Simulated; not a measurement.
All-electron atom: Co in [Ar] 3d7 5s2 (not the ground configuration). Calculated with a radial shooting solver on a logarithmic mesh with Libxc functionals: scalar-relativistic Kohn-Sham, exchange-only PBE, spin-unpolarised, spherical densities, point nucleus.

Normalised radial functions P(r) = r R(r), r in bohr:

r	5s
0.007095	0.0215
0.00826	0.0241
0.009539	0.0267
0.0111	0.0296
0.01282	0.0324
0.01493	0.0352
0.01738	0.0379
0.02007	0.0400
0.02337	0.0417
0.02699	0.0424
0.03142	0.0418
0.03628	0.0398
0.04224	0.0357
0.04917	0.0292
0.05679	0.0206
0.06611	0.0088
0.07635	-0.0047
0.08889	-0.0207
0.1027	-0.0367
0.1195	-0.0527
0.1391	-0.0655
0.1607	-0.0725
0.187	-0.0719
0.216	-0.0618
0.2515	-0.0404
0.2904	-0.0108
0.3381	0.0271
0.3936	0.0662
0.4546	0.0976
0.5292	0.1175
0.6112	0.1176
0.7115	0.0948
0.8217	0.0523
0.9566	-0.0094
1.114	-0.0796
1.286	-0.1436
1.497	-0.1967
1.729	-0.2232
2.013	-0.2170
2.325	-0.1743
2.706	-0.0914
3.151	0.0218
3.639	0.1431
4.236	0.2777
4.892	0.3906
5.695	0.4554
6.577	0.4472
7.657	0.3850
8.914	0.2963
10.29	0.2101
11.98	0.1311
13.84	0.0739
16.11	0.0345
18.61	0.0142
21.66	0.0046

5s: eigenvalue -1.947 eV, 4 radial nodes at r = 0.0728, 0.304, 0.936, 3.07 bohr, <r> = 6.79 bohr, 90 % of the charge inside 9.81 bohr.

Time and hardware: the calculation behind this took 0.08 s (wall time) on one thread (processor not recorded).
